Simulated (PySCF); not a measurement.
## A survey of ³³S NMR shifts

Theory: coordinates at the GFN2-xTB level, σ from GIAO-PBE0/pcSseg-1, in PySCF 2.14.0 with density-fitted response routines (non-relativistic Hamiltonian, no solvent model, equivalent nuclei averaged, one conformer).

Shieldings were converted by a linear fit to measured shifts: ³³S: δ = 158.28 − 0.937σ (rms 33.3 ppm, 20 shifts vs sulfate, solution or neat liquid). A few per cent of atoms miss by over 2 rms, more outside the fitted compound classes.

(1) Give the ³³S shifts of `O=C[SiH2]Cc1cccs1`, `C#CC(=C=S)[SiH2]OCC`.

(2) Order these by ³³S shift, lowest first.
A. C#C[C@@H]1CS[Si@@H](O)C1=C
B. c1csc([C@@H]2OC[SiH2]2)c1
C. C#CC(=C=S)[SiH2]COC

## Answers

(1) 
| compound | environment | δ (ppm) |
| --- | --- | --- |
| O=C[SiH2]Cc1cccs1 | aromatic ring sulfur | -97 |
| C#CC(=C=S)[SiH2]OCC | thione sulfur | -72 |

(2) A (-426 ppm, sulfur bonded to C, Si, in a 5-membered ring), B (-129 ppm, aromatic ring sulfur), C (-79 ppm, thione sulfur).

Cost: 5 timed runs behind this (PBE0/pcSseg-1 NMR shielding; inputs of 17 atoms) needed 49 to 86 s of wall time each (median 71 s), on one thread of Arm Neoverse N1 or Arm Neoverse V1. The hosts were shared, so the times are rough.
